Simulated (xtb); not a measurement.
CH$_{2}$F, charge +1, singlet, geometry from GFN2-xTB (a state made from the parent by changing its charge). Base run: xtb with GFN0-xTB.

xtb was given this input:
```
$ xtb mol.xyz --gfn 0 --chrg 1 --json

# file mol.xyz
4

C     -0.58595132     0.05091825    -0.00330307
F      0.63592722    -0.05526108     0.00358479
H     -1.18862385    -0.87973611    -0.00226358
H     -1.01901322     1.07157633    -0.01018111
```

Variants of this job, named by their change:

```json
[
 {"change": "base", "ΔE vs base (kcal/mol)": "0.000", "HOMO-LUMO gap (eV)": "2.82"},
 {"change": "acc = 0.1", "ΔE vs base (kcal/mol)": "0.000", "HOMO-LUMO gap (eV)": "2.82"},
 {"change": "etemp = 1000", "ΔE vs base (kcal/mol)": "0.000", "HOMO-LUMO gap (eV)": "2.82"},
 {"change": "etemp = 10000", "ΔE vs base (kcal/mol)": "-17.34", "HOMO-LUMO gap (eV)": "2.82"},
 {"change": "acc = 0.0001", "ΔE vs base (kcal/mol)": "0.000", "HOMO-LUMO gap (eV)": "2.82"},
 {"change": "file = coord", "ΔE vs base (kcal/mol)": "0.000", "HOMO-LUMO gap (eV)": "2.82"},
 {"change": "etemp = 10", "ΔE vs base (kcal/mol)": "0.000", "HOMO-LUMO gap (eV)": "2.82"}
]
```
